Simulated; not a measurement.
Reaction (formal exchange of groups at a B–Si bond): `FB[Si](Cl)(Cl)Cl` + `C[SiH](O)S` → `C[Si](O)(S)BF` + `Cl[SiH](Cl)Cl`

Computed with an electronic-structure code on PBE0-D4/def2-TZVP structures; ΔE is electronic, products minus reactants. CCSD(T)/CBS is the MP2 limit (def2-TZVPP, def2-QZVPP) plus CCSD(T) − MP2 in def2-TZVPP, frozen cores. This one scheme is used for every species. Functionals use def2-TZVPP. B3LYP here is the variant with VWN-RPA as its local correlation; programs differ in this. Each species was taken in one conformer, which may not be the lowest.

```tsv
level	ΔE (kcal/mol)	difference from CCSD(T)/CBS
PBE-D4	2.0	0.2
r2SCAN-D4	1.9	0.1
PBE0-D4	2.0	0.2
B3LYP-D4	2.2	0.4
ωB97X-V	2.0	0.2
ωB97M-V	2.1	0.3
B2PLYP	2.0	0.2
PBE	1.9	0.1
r2SCAN	1.9	0.1
PBE0	1.9	0.1
B3LYP	2.1	0.3
HF/def2-TZVPP	2.2	0.4
MP2/def2-TZVPP	2.0	0.2
SCS-MP2/def2-TZVPP	2.0	0.2
CCSD/def2-TZVPP	1.8	0.0
CCSD(T)/def2-TZVPP	1.8	0.0
HF/def2-QZVPP	2.2	0.4
MP2/def2-QZVPP	1.9	0.1
SCS-MP2/def2-QZVPP	1.9	0.1
HF/CBS(def2)	2.2	0.4
MP2/CBS(def2)	1.9	0.1
CCSD/CBS(def2)	1.8	0.0
CCSD(T)/CBS	1.8	0
```

Largest T1 diagnostic among the species: 0.013.

CCSD(T)/CBS has its own doubt, a few kJ/mol and more with outer-core shells, so smaller differences from it don't rank the levels.

Wall times of runs on species here (5 to 12 atoms): PBE-D4/def2-TZVPP single point (4 runs), 1.1 to 3.2 s each on 2 to 4 threads, plus one NVIDIA H100 GPU for one of the runs; PBE0-D4/def2-TZVP vibrational analysis (3 runs), 30 s to 2.6 min each on 2 to 4 threads. They ran on AMD EPYC 7R13 or Arm Neoverse V2 (where recorded). Some hosts and some GPUs were shared with other jobs. The program was a development build.
